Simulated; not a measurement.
Values are calculated unless marked as measured or tabulated.
Cf63+, 35 electrons, occupied as [Ar] 3d10 4s2 4p5. Level of theory: scalar-relativistic Kohn-Sham, exchange-only LDA, spin-polarised, spherical densities, point nucleus; open shells are filled with parallel spins first (spin-orbit coupling, left out, can overturn this in heavy ions) (a radial shooting solver on a logarithmic mesh with Libxc functionals).

Normalised radial functions P(r) = r R(r), r in bohr:

```
   r/bohr * 3d up (the largest magnitude, 2.93, reaches the edge; | marks zero)
 0.001487 *
 0.002114 *
  0.00303 *
 0.004309 *
 0.006127 *
 0.008781 |*
  0.01249 | *
  0.01775 |   *
  0.02545 |        *
  0.03618 |                  *
  0.05145 |                               *
  0.07375 |                                               *
   0.1049 |                                                      *
   0.1491 |                                            *
   0.2137 |                      *
   0.3039 |     *
   0.4321 |*
   0.6193 *
   0.8806 *
```

3d up: eigenvalue -7982.6 eV, 0 radial nodes, <r> = 0.125 bohr, 90 % of the charge inside 0.192 bohr.

Run time: the calculation behind this took 0.19 s (wall time) on one thread (processor not recorded).
